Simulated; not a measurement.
Geometry (Å), basis def2-TZVPD:
```xyz
2

I      0.00000     0.00000    -0.02992
H      0.00000     0.00000     1.58554
```

Output of a run of the program:

```
WARN dft: RAYON_NUM_THREADS=1 ignored (pool sized by the plan → 1); use --threads N
Functional definition: r2SCAN
integrals: 0.01 GiB planned
465 factors; their error is unknown
mean field: 0.19 GiB planned
mean field evaluation 1: about -8114.8822 eV, gradient 9.5e0 eV
mean field evaluation 2: about -8114.9926 eV, gradient 1.1e1 eV
mean field evaluation 4: about -8115.5817 eV, gradient 4.0e-1 eV
mean field evaluation 8: about -8115.5698 eV, gradient 1.9e-2 eV
mean field evaluation 16: about -8115.2524 eV, gradient 7.0e0 eV
mean field -8115.56979652 eV, -298.2416890915 hartree, gradient 1.7e-5 eV, S^2 2.007264; 1 other end points of the search recorded, 0 dependent functions left out
reference -8115.56980998 eV, -298.2416895858 hartree; 14, 12 occupied and 54, 56 virtual orbitals, 465 factors
Total energy: -8115.56980998 eV, -298.2416895858 hartree
```

Problem. Write an input that produces this run.

Solution. S^2 near 2 and the 14 and 12 occupied orbitals mark a triplet, an excited state of HI, whose ground state is a closed-shell singlet. Several inputs could match; the one computed here: 
Input:
```yaml
crystal:
  periodic: [false, false, false]
  atoms:
    - {symbol: I, position_ang: [-0.00000000, -0.00000000, -0.02991592]}
    - {symbol: H, position_ang: [0.00000000, 0.00000000, 1.58554378]}
basis:
  gaussian:
    orbitals: def2-TZVPD
hamiltonian:
  xc: {name: r2SCAN}
magnetization: {spin_polarized: true, initial_magnetization: 2}
```
